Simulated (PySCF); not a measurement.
Relaxation of singlet AcSCl

Method: B3LYP in PySCF with Ac Stuttgart RSC 1997 with ECP60, S def2-SVP, Cl def2-SVP; scalar-relativistic core potentials, no spin–orbit coupling; density-fitted integrals. A (50,194) grid was used.

A hand-made bent start, of Cs symmetry, held to at least that symmetry:

```xyz
3
charge 0 multiplicity 1, angstrom
Ac   -0.0577    0.0000   -0.3485
S    -2.0810    0.0000    1.0682
Cl    2.2769    0.0000    1.2862
```

Optimiser trace:
| step | E − E(last) (kJ/mol) | largest gradient (Eh/bohr) |
| --- | --- | --- |
| 0 | 9.65 | 0.02675 |
| 1 | 2.67 | 0.01352 |
| 2 | 0.22 | 0.00383 |
| 3 | 0.02 | 0.00059 |
| 4 | 0.01 | 0.00022 |
| 5 | 0.00 | 0.00014 |
| 6 | 0.00 | 0.00006 |

It ends at Cs with Ac–Cl 2.704 Å, Ac–S 2.511 Å; Cl–Ac–S 111.8° (after a last refinement on a finer grid). A frequency run shows a minimum.

Final geometry:
```xyz
3
charge 0 multiplicity 1, angstrom
Ac   -0.0353    0.0000   -0.3316
S    -2.1365    0.0000    1.0442
Cl    2.1808    0.0000    1.2177
```

No spin–orbit coupling is included, which matters more the heavier the element.

Of two timed runs behind this (inputs of 3 atoms), the shorter needed 25 s of wall time and the longer 60 s, on 4 threads (processor not recorded).
